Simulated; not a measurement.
The plutonium ion Pu+, configuration [Rn] 5f7 (not the ground configuration).

Method: Dirac Kohn-Sham, PBE, spin-unpolarised, spherical densities, finite nucleus; open shells are shared between the two j in proportion to 2j + 1; Fermi nuclear charge, rms radius 5.8948 fm; computed with a radial shooting solver on a logarithmic mesh with Libxc functionals.

Energy parts (eV):
total: -807343.92
kinetic: 998791.31
electron-nucleus: -2092861.10
Hartree: 300283.43
exchange-correlation: -13557.56

Orbitals (lengths in bohr, moments of r in powers of bohr):
orbital  occ.  eigenvalue (eV)      <r>       <r^4>   <1/r>  small-component weight
1s1/2       2        -121871.0  0.01323   1.750e-07   127.3                1.34e-01
2s1/2       2        -22949.57  0.05470  0.00002347   32.34                3.17e-02
2p1/2       2        -22172.91  0.04413  0.00001330   32.34                3.19e-02
2p3/2       4        -17912.05  0.05463  0.00002605   23.36                2.67e-02
3s1/2       2        -5833.340   0.1425   0.0008336   11.75                1.09e-02
3p1/2       2        -5473.628   0.1336   0.0007027   11.66                1.09e-02
3p3/2       4        -4486.354   0.1525    0.001146   9.287                9.36e-03
3d3/2       4        -3910.907   0.1313   0.0007211   9.191                9.26e-03
3d5/2       6        -3712.936   0.1369   0.0008285   8.722                8.88e-03
4s1/2       2        -1504.696   0.3092     0.01673   5.039                3.99e-03
4p1/2       2        -1340.292   0.3070     0.01691   4.932                3.90e-03
4p3/2       4        -1080.121   0.3439     0.02630   4.116                3.31e-03
4d3/2       4        -816.9492   0.3398     0.02725   3.938                3.10e-03
4d5/2       6        -769.4058   0.3507     0.03075   3.774                2.96e-03
4f5/2       6        -423.1742   0.3379     0.03159   3.515                2.62e-03
4f7/2       8        -410.5536   0.3433     0.03348   3.453                2.56e-03
5s1/2       2        -336.6784   0.6404      0.2948   2.250                1.31e-03
5p1/2       2        -271.6223   0.6643      0.3505   2.139                1.21e-03
5p3/2       4        -208.5314   0.7440      0.5520   1.834                1.01e-03
5d3/2       4        -112.8887   0.8293      0.9260   1.610                8.06e-04
5d5/2       6        -103.5260   0.8578       1.063   1.547                7.60e-04
6s1/2       2         -51.3274    1.433       7.670  0.9312                3.07e-04
6p1/2       2         -32.8925    1.615       13.14  0.8163                2.39e-04
6p3/2       4         -23.4419    1.887       25.08  0.6822                1.73e-04
5f5/2       3          -5.0867    1.506       30.26  0.9377                3.11e-04
5f7/2       4          -4.1605    1.615       48.27  0.8931                2.87e-04

The highest occupied level is 5f7/2 at -4.160 eV. The density falls to 0.001 e/bohr^3 at r = 4.14 bohr. Summed over all electrons, <r^2> = 67.42 bohr^2, which gives a Langevin (diamagnetic) susceptibility term of -53.4 x 10^-6 cm^3/mol. The electron density at the nucleus is 7.244e+06 e/bohr^3.

The run behind this took 0.2 s on one thread (processor not recorded).
